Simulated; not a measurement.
The numbers below are computed, except where a source is named.
Species: Ca4+. Configuration: [Ne] 3s2 3p2 4p2 (not the ground configuration).

Level of theory: Dirac Kohn-Sham, PBE, spin-unpolarised, spherical densities, finite nucleus; open shells fill j = l - 1/2 first; Fermi nuclear charge, rms radius 3.4776 fm (a radial shooting solver on a logarithmic mesh with Libxc functionals).

Energy parts (eV):
part                      energy
total                 -18269.265
kinetic                18419.746
electron-nucleus      -42265.953
Hartree                 6488.827
exchange-correlation    -911.885

Orbitals (lengths in bohr, moments of r in powers of bohr; r(max) is where P^2 peaks):
| orbital | occ. | eigenvalue (eV) | <r> | r(max) | small-component weight |
|---|---|---|---|---|---|
| 1s1/2 | 2 | -4035.242 | 0.07683 | 0.05028 | 5.11e-03 |
| 2s1/2 | 2 | -495.9209 | 0.3628 | 0.2994 | 8.63e-04 |
| 2p1/2 | 2 | -419.3726 | 0.3242 | 0.2445 | 8.42e-04 |
| 2p3/2 | 4 | -415.6460 | 0.3267 | 0.2465 | 8.35e-04 |
| 3s1/2 | 2 | -113.6463 | 1.055 | 0.9470 | 2.05e-04 |
| 3p1/2 | 2 | -93.2625 | 1.096 | 0.9675 | 1.85e-04 |
| 3p3/2 | 0 | -92.7334 | 1.101 | 0.9722 | 1.84e-04 |
| 4p1/2 | 2 | -35.0010 | 2.595 | 2.468 | 5.71e-05 |
| 4p3/2 | 0 | -34.8796 | 2.603 | 2.476 | 5.68e-05 |

The highest occupied level is 4p1/2 at -35.001 eV. The configuration is held as typed, so some empty levels lie below it. The electron density at the nucleus is 6180 e/bohr^3. The density falls to 0.001 e/bohr^3 at r = 4.04 bohr. Summed over all electrons, <r^2> = 21.59 bohr^2, which gives a Langevin (diamagnetic) susceptibility term of -17.1 x 10^-6 cm^3/mol.

Cost: the calculation behind this needed 0.09 s of wall time on one thread (processor not recorded).
